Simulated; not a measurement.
Question: The radium ion Ra2+, [Rn]. Calculated with a radial shooting solver on a logarithmic mesh with Libxc functionals: non-relativistic Kohn-Sham, r2SCAN, spin-polarised, spherical densities, point nucleus; meta-GGA in the generalised Kohn-Sham scheme. Every spin shell is full or empty, so the densities are truly spherical. Functionals are evaluated on that one density, not self-consistently. Rank these orbital-free kinetic functionals by their error against the exact value of the orbitals, and give that value: Thomas-Fermi, TF + vW, TF + vW/5, LC94, Perdew 92, Pearson, LKT, PG1, DePristo-Kress.

Answer: Exact: 23093.5 hartree. From best to worst, with 100 (|E| - |E exact|)/|E exact| (equal figures are ties): LC94 +0.05, DePristo-Kress -0.18, Perdew 92 -0.64, Pearson -0.79, TF + vW/5 +2.40, Thomas-Fermi -4.46, PG1 +11.98, LKT +15.38, TF + vW +29.84.

The calculation behind this took 0.41 s of wall time on one thread (processor not recorded).
